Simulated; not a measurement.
`Br[SiH](Br)Br`. Total charge 0; spin multiplicity 1.

(1) What are the harmonic wavenumbers in cm⁻¹ at PBE0-D4/def2-TZVP (finite differences of forces, unscaled)? (Estimate.)

(2) Is this a minimum?

(3) Give the ideal-gas thermochemistry at 298.15 K and 1 bar (rigid rotor, harmonic oscillator; point group C3v, symmetry number 3).

(4) And at 400, 500, 600, 800 and 1000 K?

(5) Rotational constants (cm⁻¹)?

Answers

(1) Computed: 106, 106, 166, 362, 482, 482, 765, 765, 2285.

(2) Yes, all 9 modes are real.

(3) Zero-point energy 33.0 kJ/mol; H(298) − E = 51.0 kJ/mol; entropy 350.0 J/(mol·K), of which translation 178.6, rotation 120.5, vibration 50.9; G(298) − E = -53.4 kJ/mol.

(4) 
```csv
T (K),H − E (kJ/mol),S (J/mol/K),G − E (kJ/mol)
400,59.6,374.8,-90.3
500,68.5,394.7,-128.8
600,77.8,411.7,-169.2
800,97.1,439.4,-254.4
1000,117.1,461.7,-344.6
```

(5) 0.0315, 0.0315, 0.01628.

Wall-clock times of runs on this molecule (5 atoms): PBE0-D4/def2-TZVP relaxation, 20 s; PBE0-D4/def2-TZVP vibrational analysis, 90 s. They ran on 4 threads of Intel Xeon Platinum 8488C. The hosts were shared with other jobs. The program was a development build.
